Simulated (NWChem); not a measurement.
C3H4BNO; SMILES O=CB1C=NC1

```xyz
10

O      0.0903    -2.4464    -0.2456
C     -0.0942    -1.4610     0.4530
B     -0.0225    -0.0229    -0.2037
C      1.0794     1.0244    -0.2064
N      0.1877     1.8377     0.3074
C     -1.0661     1.1688    -0.2205
H     -0.3451    -1.5882     1.5364
H      2.1501     1.2062    -0.1413
H     -1.3266     1.5977    -1.1874
H     -1.9162     1.2131     0.4664
```
Atoms are numbered in this order, from 1.

All runs: NWChem. All runs use the structure optimised with B3LYP/6-31G* (spherical d).

For level Hartree-Fock/def2-SVP:

```
Quantity                      Value
---------------------------  ------
highest occupied level (eV)  -10.62
orbital gap (eV)              12.88
```

### Question
What are these values for level TPSSh/def2-SVP?

### Answer
The highest occupied level (eV) is -6.12. The orbital gap (eV) is 3.80.
